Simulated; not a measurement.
`C[O][Y]([NH2])[NH2]` and `[CH3][Y]([NH2])[NH2]` differ in one atom or group.

PBE0-D4/def2-TZVP geometries, multiplicity 1. Each molecule was computed in one conformer, which needn't be the lowest.

Elements past krypton have def2 core potentials.

```
                                      property  `C[O][Y]([NH2])[NH2]`
         LUMO energy (ωB97M-V/def2-TZVPP) / eV                  -0.01
           HOMO energy (B3LYP/def2-TZVPP) / eV                  -6.18
          HOMO–LUMO gap (PBE0/def2-TZVPP) / eV                   5.17
         HOMO energy (ωB97M-V/def2-TZVPP) / eV                  -8.78
       HOMO–LUMO gap (ωB97M-V/def2-TZVPP) / eV                   8.77
size of the dipole moment (PBE/def2-TZVPP) / D                   0.18
```

What does the change do to each property? (Best estimate.)

Computed: 
| property | `[CH3][Y]([NH2])[NH2]` | shift |
| --- | --- | --- |
| LUMO energy (ωB97M-V/def2-TZVPP) / eV | -0.07 | -0.06 |
| HOMO energy (B3LYP/def2-TZVPP) / eV | -6.08 | 0.10 |
| HOMO–LUMO gap (PBE0/def2-TZVPP) / eV | 5.00 | -0.17 |
| HOMO energy (ωB97M-V/def2-TZVPP) / eV | -8.59 | 0.19 |
| HOMO–LUMO gap (ωB97M-V/def2-TZVPP) / eV | 8.52 | -0.25 |
| size of the dipole moment (PBE/def2-TZVPP) / D | 1.44 | 1.26 |

With PBE0 the HOMO rises by 0.10 eV and the LUMO falls by 0.08 eV, so the gap narrows by about 0.18 eV. PBE moves the HOMO by 0.03 eV and ωB97M-V by 0.19 eV. Dipoles are sizes alone; their direction can turn.

B3LYP here is the variant with VWN-RPA as its local correlation; programs differ in this.

Wall times of runs on species here (11 to 12 atoms): PBE0-D4/def2-TZVPP single point (2 runs), 2.6 to 8.5 s each; B97M-V/def2-TZVPP single point (2 runs), 10 to 22 s each; wB97M-V/def2-TZVPP single point (2 runs), 13 to 37 s each; PBE0-D4/def2-TZVP relaxation (2 runs), 19 s to 3.3 min each; PBE0-D4/def2-TZVP vibrational analysis (2 runs), 1.9 to 7 min each. They ran on 4 threads of AMD EPYC or Arm Neoverse V1. The hosts were shared, and the program was a development build.
